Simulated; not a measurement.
Results of a calculation; reference values are marked as such.
Polarisability of the lawrencium ion Lr4+, [Rn] 5f13, at imaginary frequency. Level of theory: non-relativistic Kohn-Sham, LDA (Slater exchange, Perdew-Wang correlation), spin-unpolarised, spherical densities, point nucleus; relativity is left out, which matters for an element this heavy (a radial shooting solver on a logarithmic mesh with Libxc functionals). Response by self-consistent Sternheimer equations with the Hartree and adiabatic LDA kernel.

w (hartree),alpha1(iw) (bohr^3)
0.00266,4.958
0.0143,4.958
0.0360,4.955
0.0697,4.947
0.118,4.926
0.186,4.880
0.280,4.785
0.413,4.600
0.605,4.262
0.892,3.696
1.35,2.885
2.12,1.950
3.59,1.099
6.94,0.4637
17.5,0.1112

Static values: alpha1 = 4.958 bohr^3 (0.7347 angstrom^3; uncoupled 9.677). C6 = 31.55, triple-dipole C9 = 110.0 atomic units. One-pole (London) frequency 4 C6 / (3 alpha1^2) = 1.711 hartree, against 2.426 for minus the highest occupied eigenvalue. The dipole shielding factor is 0.961, as the force sum rule N/Z = 0.961 demands.

Time and hardware: the calculation behind this took 0.93 s (wall time) on one thread (processor not recorded).
